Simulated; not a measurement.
Results of a calculation; reference values are marked as such.
Numerical settings for the americium ion Am+, [Rn] 5f7 7s1. Code: a radial shooting solver on a logarithmic mesh with Libxc functionals. Model: scalar-relativistic Kohn-Sham, r2SCAN, spin-polarised, spherical densities, finite nucleus; open shells are filled with parallel spins first (spin-orbit coupling, left out, can overturn this in heavy ions); meta-GGA in the generalised Kohn-Sham scheme; Fermi nuclear charge, rms radius 5.9048 fm. The defaults (mesh step 0.008 in ln r, mesh end at 40 bohr or more with all orbitals vanishing there, Anderson mixing 0.5 over 9 steps, residual threshold near 1e-9 with the energy settled to 1e-9 hartree or 1e-11 of itself, here a cap of 54 iterations) give E = -30369.762 hartree and 7s at -9.531 eV in 12 iterations. Run on one thread of a shared host, so times are rough (Arm Neoverse V2): 0.29 s of CPU time, 0.29 s wall, 12 iterations on 2398 mesh points. Changes against that run (0 stands for a change within the tolerance of the run):

| setting | iterations | converged | E (mhartree) | e(7s) (meV) | CPU (s) |
|---|---|---|---|---|---|
| mesh step in ln r 0.05 | 12 | yes | -6.87 | +0.902 | 0.06 |
| mesh step in ln r 0.2 | 2 | no | diverged | - | 0.01 |
| mesh step in ln r 0.03 | 13 | yes | +0.279 | -0.0372 | 0.09 |
| residual threshold 1e-16 | 54 | no | 0 | -0.0291 | 0.6 |
| residual threshold 0.01 | 11 | yes | 0 | +0.0435 | 0.28 |
| mixing 1.5 | 4 | no | diverged | - | 0.21 |
| linear mixing, mixing 0.5 | 22 | yes | +0.00226 | 0 | 0.46 |
| linear mixing, mixing 0.8 | 54 | no | +2.25e+04 | +496 | 1.8 |
| mixing history 3 | 14 | yes | -0.00122 | +0.0318 | 0.32 |
| iteration cap 8 | 8 | no | +0.0143 | +1.06 | 0.21 |

Settings that end as converged yet miss the energy by more than 1 mhartree: mesh step in ln r 0.05 (-0.00687 hartree). A mesh that ends early acts as a hard wall.
